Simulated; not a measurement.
Consider the β-hydride elimination: `CBNC` → `BC` + `C=N`.

Computed with an electronic-structure code on PBE0-D4/def2-TZVP structures; ΔE is electronic, products minus reactants. CBS: MP2 limit from def2 TZ/QZ plus the TZ coupled-cluster correction, frozen cores. This one scheme is used for every species. DFT in def2-TZVPP. B3LYP here is the variant with VWN-RPA as its local correlation; programs differ in this. HSE06 is defined as in plane-wave codes. Each species was taken in one conformer, which may not be the lowest.

(1) Is it downhill or uphill in electronic energy at CCSD(T)/CBS, and by how much? (An estimate is asked.)

(2) What do these levels give: r2SCAN-D4, B3LYP-D4, HSE06-D4, CAM-B3LYP-D4, PBE-QIDH, BLYP, HSE06, LC-ωPBE, CCSD/def2-SVP, CCSD/def2-TZVPP, HF/def2-QZVPP, MP2/CBS(def2)? (Estimate.)

(3) What do rigid-rotor, harmonic-oscillator terms from PBE0-D4/def2-TZVP frequencies (298.15 K, 1 bar) make of the CCSD(T)/CBS value? (Best estimate.)

Largest T1 diagnostic among the species: 0.012.

## Answers

(1) Computed: Uphill: ΔE = +276.5 kJ/mol.

(2) The calculation gave: r2SCAN-D4 287.7, B3LYP-D4 273.4, HSE06-D4 295.4, CAM-B3LYP-D4 284.8, PBE-QIDH 295.7, BLYP 246.6, HSE06 289.9, LC-ωPBE 294.0, CCSD/def2-SVP 281.5, CCSD/def2-TZVPP 270.7, HF/def2-QZVPP 243.3, MP2/CBS(def2) 289.0 kJ/mol.

(3) The program gave: ΔZPE = -24.8 kJ/mol, ΔH = +256.5 kJ/mol, ΔS = 167 J/(mol·K), ΔG = +206.6 kJ/mol.

From r2SCAN to r2SCAN0 (25 % exact exchange), in def2-TZVPP and without D4, ΔE moves by +8.0 kJ/mol. The D4 term adds +10.9 kJ/mol with B3LYP and +6.0 kJ/mol with PBE0; it sums over pairs of atoms, weighted by their polarisabilities, and B3LYP, whose exchange is more repulsive, gets the larger term.

Wall times of runs on species here (5 to 12 atoms): CCSD(T)/def2-SVP single point (3 runs), 0.6 to 5.5 s each; r2SCAN-D4/def2-TZVPP single point (3 runs), 1.9 to 6.5 s each; CCSD(T)/def2-TZVPP single point (3 runs), 2.5 s to 2.3 min each; PBE0-D4/def2-TZVP vibrational analysis (3 runs), 11 s to 3.1 min each. They ran on 2 threads (processor not recorded). The program was a development build.
